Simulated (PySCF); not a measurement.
**Core levels of SMILES [O+]#[C-]->[W](<-[C-]#[O+])(<-[C-]#[O+])(<-[C-]#[O+])(<-[C-]#[O+])<-[C-]#[O+], C$_{6}$O$_{6}$W**

Cartesian coordinates in Å; atom numbers follow the order of the lines, from 1:
```xyz
13

W     0.0029   -0.0042    0.0018
C    -0.0161   -0.0150    2.0741
O    -0.0304   -0.0209    3.2159
C     0.0196    0.0075   -2.0703
O     0.0295    0.0152   -3.2121
C     2.0754    0.0020    0.0203
O     3.2172    0.0053    0.0312
C    -2.0692   -0.0097   -0.0178
O    -3.2110   -0.0139   -0.0311
C     0.0024    2.0678    0.0120
O    -0.0001    3.2096    0.0177
C     0.0043   -2.0770   -0.0077
O     0.0061   -3.2187   -0.0118
```

[PySCF 2.14.0: core levels; PBE0/pcJ-1 (dyall-v2z on W), no solvent, Gaussian nuclear model, structure from PBE0-D3(BJ)/def2-SVP]

Spinor energies are not binding energies: they lack relaxation and carry the functional's self-interaction error, while the splittings of deep shells compare well with spectra.

List the spinor energies −ε of W1 between 25 eV and 9 keV with their spin–orbit splittings (spin–orbit X2C-1e with SNSO screening).

Answers


| shell | −ε (eV) | splitting (eV) |
| --- | --- | --- |
| 3s | 2782.0 |  |
| 3p1/2 | 2546.0 | 293.51 |
| 3p3/2 | 2252.5 |  |
| 3d3/2 | 1856.5 | 63.56 |
| 3d5/2 | 1792.9 |  |
| 4s | 581.8 |  |
| 4p1/2 | 483.6 | 68.32 |
| 4p3/2 | 415.2 |  |
| 4d3/2 | 253.80 | 12.75 |
| 4d5/2 | 241.06 |  |
| 4f5/2 | 37.74 | 2.28 |
| 4f7/2 | 35.47 |  |
| 5s | 82.27 |  |
| 5p1/2 | 52.56 | 9.77 |
| 5p3/2 | 42.79 |  |

Timing: the PBE0/pcJ-1 W:dyall-v2z NMR shielding run behind this (13 atoms in its input) took 14 min (wall time) on 2 threads of AMD EPYC 7R43, with a peak memory of 4.6 GiB. The host was shared, so the time is rough.
